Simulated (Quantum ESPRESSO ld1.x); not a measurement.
Question: These are the eigenvalues of the occupied orbitals of an atom or ion with whole-number occupations (hartree). Method: Dirac Kohn-Sham, revPBE, spin-unpolarised, spherical densities, point nucleus; computed with ld1.x of Quantum ESPRESSO 7.5.

| orbital | eigenvalue |
|---|---|
| 1s1/2 | -5654.53 |
| 2s1/2 | -1105.05 |
| 2p1/2 | -1068.26 |
| 2p3/2 | -816.677 |
| 3s1/2 | -288.919 |
| 3p1/2 | -272.415 |
| 3p3/2 | -212.738 |
| 3d3/2 | -188.249 |
| 3d5/2 | -177.098 |
| 4s1/2 | -78.6575 |
| 4p1/2 | -71.0250 |
| 4p3/2 | -54.6102 |
| 4d3/2 | -43.0150 |
| 4d5/2 | -40.1640 |
| 4f5/2 | -24.8865 |
| 4f7/2 | -24.0807 |
| 5s1/2 | -18.8484 |
| 5p1/2 | -15.6608 |
| 5p3/2 | -11.3050 |
| 5d3/2 | -6.75583 |
| 5d5/2 | -6.12054 |
| 6s1/2 | -3.19547 |
| 6p1/2 | -2.22861 |
| 6p3/2 | -1.54405 |
| 5f5/2 | -1.07669 |
| 5f7/2 | -0.97904 |
| 7s1/2 | -0.66456 |

Which element is it, and in what charge state? The configuration may be excited. Open shells, if any, are shared by 2j + 1.

Answer: Z = 103, lawrencium, charge +2: Lr2+ in [Rn] 5f14 7s1. The list shows which subshells hold electrons but not how many an open one holds; the 1s level, -5654.5 hartree, gives Z - s = 106.3 by -(Z - s)^2/2, which with screening and relativity narrows Z to a few neighbours, and the depths of the outer levels then fix element, charge and occupations together.

The run behind this took 1.8 s on one thread (processor not recorded).
